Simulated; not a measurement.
Isoelectronic series with 30 electrons, each ion in its NIST ground configuration. Calculated with a radial shooting solver on a logarithmic mesh with Libxc functionals: Dirac Kohn-Sham, PBE, spin-unpolarised, spherical densities, finite nucleus; Fermi nuclear charge, rms radius of each element as measured or else 0.836 A^(1/3) + 0.57 fm. Total energies (hartree) and mean radii <r> (bohr):

ion    configuration  E (hartree)   4s1/2   3d5/2   3d3/2
Zn     [Ar] 3d10 4s2  -1796.07534   2.655  0.9151  0.9064
Br5+   [Ar] 3d10 4s2  -2600.17252   1.466  0.5843  0.5805
Zr10+  [Ar] 3d10 4s2  -3568.55983   1.075  0.4460  0.4427
Rh15+  [Ar] 3d10 4s2  -4703.93561  0.8568  0.3637  0.3605
Sn20+  [Ar] 3d10 4s2  -6010.30127  0.7142  0.3080  0.3047
Cs25+  [Ar] 3d10 4s2   -7492.6497  0.6122  0.2675  0.2640
Nd30+  [Ar] 3d10 4s2   -9157.0265  0.5352  0.2365  0.2329
Tb35+  [Ar] 3d10 4s2  -11010.6496  0.4745  0.2121  0.2082
Yb40+  [Ar] 3d10 4s2  -13062.1059  0.4254  0.1922  0.1882
Re45+  [Ar] 3d10 4s2  -15321.8930  0.3845  0.1757  0.1715
Hg50+  [Ar] 3d10 4s2  -17802.3842  0.3500  0.1618  0.1574
At55+  [Ar] 3d10 4s2  -20518.7751  0.3202  0.1500  0.1453
Th60+  [Ar] 3d10 4s2  -23488.9717  0.2943  0.1397  0.1348

Cost: 13 timed runs behind this took 0.09 to 0.11 s of wall time each (median 0.09 s), on one thread (processor not recorded).
